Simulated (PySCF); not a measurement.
**Ac⁶³⁺: ionisation energy**

Ac⁶³⁺ [Ar] 3d8 [3d3/2^4 3d5/2^4, M_J = 4] → Ac⁶⁴⁺ [Ar] 3d7 [3d3/2^4 3d5/2^3, M_J = 9/2], as a difference of total energies. All numbers are calculated (PySCF 2.14, the two-component X2C-1e Hamiltonian, in an even-tempered Gaussian basis (15 s from 21 bohr⁻², ratio 2.8; 13 p from 27 bohr⁻², ratio 2.8; 8 d from 27 bohr⁻², ratio 2.8; 3 f from 94 bohr⁻², ratio 3)). Correlated levels: [Ne] frozen; the 72 highest virtual spinors dropped. "Screened" scales the spin-orbit matrix elements by Boettger's factors to mimic the two-electron term; Breit and QED terms are absent.

| method | ionisation energy (eV) |
| --- | --- |
| GHF (spin-free) | 7156.4 |
| GMP2 (spin-free) | 7157.6 |
| GHF (screened spin-orbit) | 7091.9 |
| GMP2 (screened spin-orbit) | 7093.0 |

Breit and QED terms and the two-electron picture change are absent.

The spin-free rows relax to the high-spin LS determinant and lack the spin-orbit shift.

The labels give the starting determinants; with spin-orbit coupling the two ends relaxed to ⟨J²⟩ = 20.00, ⟨L²⟩ = 13.42, ⟨S²⟩ = 1.82 and ⟨J²⟩ = 24.75, ⟨L²⟩ = 16.56, ⟨S²⟩ = 2.49.

For comparison: 7088 ± 19 eV (theoretical estimate listed by NIST; NIST Atomic Spectra Database, ionization energies).
